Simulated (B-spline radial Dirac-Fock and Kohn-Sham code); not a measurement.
# Pu: L2-M45M45 lines in intermediate coupling

System: neutral plutonium, [Rn] 5f4 6d2 7s2 (an excited configuration).

These are calculated numbers from a radial atomic solver; the model is Dirac-Fock (average of configuration) total-energy differences with a finite nucleus, the Breit interaction including its frequency dependence, and self-energy and vacuum-polarisation corrections. The two-hole levels come from diagonalising the Coulomb interaction among the jj configurations; intensities are independent-particle Coulomb rates. Kinetic energies are from the vacuum level. Correlation energy is missing from these numbers. Open outer shells are spectators and are not coupled to the holes.

```csv
kinetic energy (eV),J,leading jj holes (weight),leading LS term (weight)
14173.4,0,M4M4 (1.00),³P0 (0.55)
14204.6,2,M4M4 (1.00),³F2 (0.64)
14388.0,4,M4M5 (1.00),¹G4 (0.83)
14389.2,1,M4M5 (1.00),³P1 (1.00)
14395.1,2,M4M5 (1.00),³P2 (0.51)
14407.9,3,M4M5 (1.00),³F3 (1.00)
14562.4,0,M5M5 (1.00),¹S0 (0.55)
14589.0,2,M5M5 (1.00),¹D2 (0.49)
14600.2,4,M5M5 (1.00),³F4 (0.83)
```

The intensity is shared as follows: 14388.0 eV 67.5 %, 14204.6 eV 17.6 %, 14407.9 eV 8.3 %, 14173.4 eV 1.8 %, 14589.0 eV 1.6 %, 14395.1 eV 1.3 %, 14389.2 eV 1.0 %, 14600.2 eV 0.6 %, 14562.4 eV 0.2 %.

The strongest line, by its leading LS label ¹G4, lies at 14388.0 eV. The mean weight of the leading component is 1.00 in jj and 0.71 in LS coupling, so jj labels describe these levels better.
